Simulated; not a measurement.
Results of a calculation; reference values are marked as such.
Cs III, configuration [Kr] 4d10 5s1 5p6 (not the ground configuration).

Level of theory: scalar-relativistic Kohn-Sham, LDA (Slater exchange, Perdew-Zunger correlation), spin-polarised, spherical densities, finite nucleus; open shells are filled with parallel spins first (spin-orbit coupling, left out, can overturn this in heavy ions); Fermi nuclear charge, rms radius 4.8041 fm (a radial shooting solver on a logarithmic mesh with Libxc functionals).

Energy parts (eV):
part                      energy
total                 -211677.63
kinetic                222953.11
electron-nucleus      -511442.90
Hartree                 81854.20
exchange-correlation    -5042.05

Orbitals (lengths in bohr, moments of r in powers of bohr; <r^-3> diverges for s and p1/2):
| orbital | occ. | eigenvalue (eV) | <r> | <r^-3> | <r^4> |
|---|---|---|---|---|---|
| 1s up | 1 | -35777.00 | 0.02613 | - | 2.252e-06 |
| 1s down | 1 | -35776.91 | 0.02613 | - | 2.252e-06 |
| 2s up | 1 | -5628.851 | 0.1122 | - | 0.0003788 |
| 2s down | 1 | -5628.799 | 0.1122 | - | 0.0003788 |
| 2p up | 3 | -5054.324 | 0.09824 | 6580 | 0.0002747 |
| 2p down | 3 | -5054.271 | 0.09824 | 6580 | 0.0002747 |
| 3s up | 1 | -1184.466 | 0.2995 | - | 0.01593 |
| 3s down | 1 | -1184.393 | 0.2995 | - | 0.01593 |
| 3p up | 3 | -999.5110 | 0.2973 | 1281 | 0.01666 |
| 3p down | 3 | -999.4369 | 0.2973 | 1281 | 0.01666 |
| 3d up | 5 | -727.1553 | 0.2737 | 176.5 | 0.01421 |
| 3d down | 5 | -727.0860 | 0.2737 | 176.5 | 0.01421 |
| 4s up | 1 | -238.1792 | 0.6948 | - | 0.4354 |
| 4s down | 1 | -238.0291 | 0.6946 | - | 0.4345 |
| 4p up | 3 | -178.9397 | 0.7395 | 264.4 | 0.5853 |
| 4p down | 3 | -178.7679 | 0.7391 | 264.6 | 0.5832 |
| 4d up | 5 | -92.6461 | 0.8358 | 28.70 | 1.100 |
| 4d down | 5 | -92.3986 | 0.8343 | 28.78 | 1.090 |
| 5s up | 1 | -43.9601 | 1.690 | - | 15.13 |
| 5s down | 0 | -43.2339 | 1.695 | - | 15.39 |
| 5p up | 3 | -29.8445 | 1.964 | 36.44 | 28.68 |
| 5p down | 3 | -29.2156 | 1.977 | 35.81 | 29.65 |

The highest occupied level is 5p down at -29.216 eV. The configuration is held as typed, so some empty levels lie below it. The electron density at the nucleus is 3.051e+05 e/bohr^3 (large components only). Summed over all electrons, <r^2> = 44.28 bohr^2, which gives a Langevin (diamagnetic) susceptibility term of -35.1 x 10^-6 cm^3/mol. Spin moment in Bohr magnetons: 1.

Run time: the run behind this needed 0.21 s of wall time on one thread (processor not recorded).
